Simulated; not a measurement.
Reactions of C₂H₈BNO (`CBOCN`).

Gas-phase electronic energies from the program, PBE0-D4/def2-TZVP geometries. CBS: MP2 limit from def2 TZ/QZ plus the TZ coupled-cluster correction, frozen cores. This one scheme is used for every species. Double bonds are as drawn, so ΔE can hold a change between cis and trans. DFT in def2-TZVPP. For Br, Ge, Se outer-core shells are correlated without core-valence functions, which leaves a few kJ/mol of doubt a bond. Scalar relativity is left out up to krypton. Each species was taken in one conformer, which may not be the lowest.

```tsv
reaction	ωB97M-V (eV)	MP2/CBS(def2) (eV)	CCSD(T)/CBS(def2) (eV)
`CBOCN` + `[GeH3]/[CH]=C\Br` → `CB/C=C/Br` + `NC[O][GeH3]`	0.80	0.79	0.81
`CBOCN` + `BS` → `BSCN` + `CBO`	-0.20	-0.31	-0.23
`CBOCN` + SiH₄ → `BC` + `NCO[SiH3]`	0.60	0.54	0.58
`CBOCN` + `C[O][GeH]([NH2])[Cl]` → `C[NH][GeH]([Cl])[O]C` + `BOCN`	0.79	0.79	0.78
`CBOCN` + `OC[SeH]` → `C[Se]CO` + `BOCN`	0.34	0.28	0.31
`CBOCN` + `CCN` → `CCNCN` + `CBO`	-0.15	-0.21	-0.17
```

Largest T1 diagnostic: 0.015, for `BS`.

Wall-clock times of runs on species here: CCSD(T)/def2-TZVPP single point (17 runs), 1 s to 14 min each. They ran on 2 to 4 threads of various AMD EPYC and Arm Neoverse processors (where recorded), plus one NVIDIA H100 GPU for 2 of the runs. Some shared hosts and GPUs; development build.
